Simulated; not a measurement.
Results of a calculation; reference values are marked as such.
Kinetic energies: the exact non-interacting value of the Kohn-Sham orbitals and orbital-free approximations, in hartree. Species: Lr3+ [Rn] 5f14; Mn [Ar] 3d5 4s2. Level of theory: non-relativistic Kohn-Sham, exchange-only LDA, spin-polarised, spherical densities, point nucleus (a radial shooting solver on a logarithmic mesh with Libxc functionals). Every spin shell is full or empty, so the densities are truly spherical. Functionals are evaluated on that one density, not self-consistently.

| functional | Lr3+ | Mn |
|---|---|---|
| exact | 33539.2 | 1146.58 |
| Thomas-Fermi | 32116 | 1070.5 |
| von Weizsacker | 10896 | 603.67 |
| TF + vW/9 | 33327 | 1137.5 |
| TF + vW/5 | 34295 | 1191.2 |
| LC94 | 33552 | 1146.2 |
| revAPBEK | 33597 | 1150.5 |
| Thakkar | 33257 | 1141.9 |
| Pearson | 33284 | 1131.1 |
| LKT | 38392 | 1437.4 |
| PG1 | 37313 | 1378.3 |
| DePristo-Kress | 33473 | 1145.3 |

Of two timed runs behind this, the shorter needed 0.24 s of wall time and the longer 0.49 s, on one thread of Arm Neoverse N1. The hosts were shared, so the times are rough.
